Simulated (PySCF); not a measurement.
Isomers of C6H10S. Method used: PBE0-D3(BJ)/def2-SVP geometry optimisation, gas phase in PySCF. Energies are electronic, without zero-point or thermal terms, for one conformer each. No frequencies were run at this level. Point groups hold within 0.08 Å.

Question: Order them by energy at this level, lowest first, and give relative energies in kcal/mol.
A. `[SH:1][C@H:2]1[C@@H:3]2[CH2:4][CH2:5][C@H:6]1[CH2:7]2` with H–S1–C2–C3 -164°
B. `[CH3:1][CH:2]=[C:3]=[C:4]([CH3:5])[S:6][CH3:7]` with C3–C4–S6–C7 -1°

Answer: A (0.0), B (20.2).

As drawn, the lower has a four-membered ring and an S–H bond, which the higher lacks; the higher has cumulated double bonds and a C=C bond outside aromatic rings, which the lower lacks.

```csv
SMILES,E (Eh),E rel (kcal/mol),dipole (D),point group,"A, B, C (MHz)"
S[C@H]1[C@@H]2CC[C@H]1C2,-632.11819,0.0,1.53,–,"4871, 1587, 1553"
CC=C=C(C)SC,-632.08600,20.2,1.35,C1,"2912, 1413, 1017"
```

As an exercise, what shares would exp(−E/RT) give at 2000 K from these electronic energies alone (no entropy, no degeneracies)?

RT = 3.974 kcal/mol: S[C@H]1[C@@H]2CC[C@H]1C2 99.4 %, CC=C=C(C)SC 0.6 %.

Of two timed runs behind this (PBE0-D3(BJ)/def2-SVP geometry optimisation; inputs of 17 atoms), the shorter took 34 s of wall time and the longer 56 s, on one thread of Arm Neoverse V2 (where recorded). Some hosts were shared with other jobs, which can slow a run.
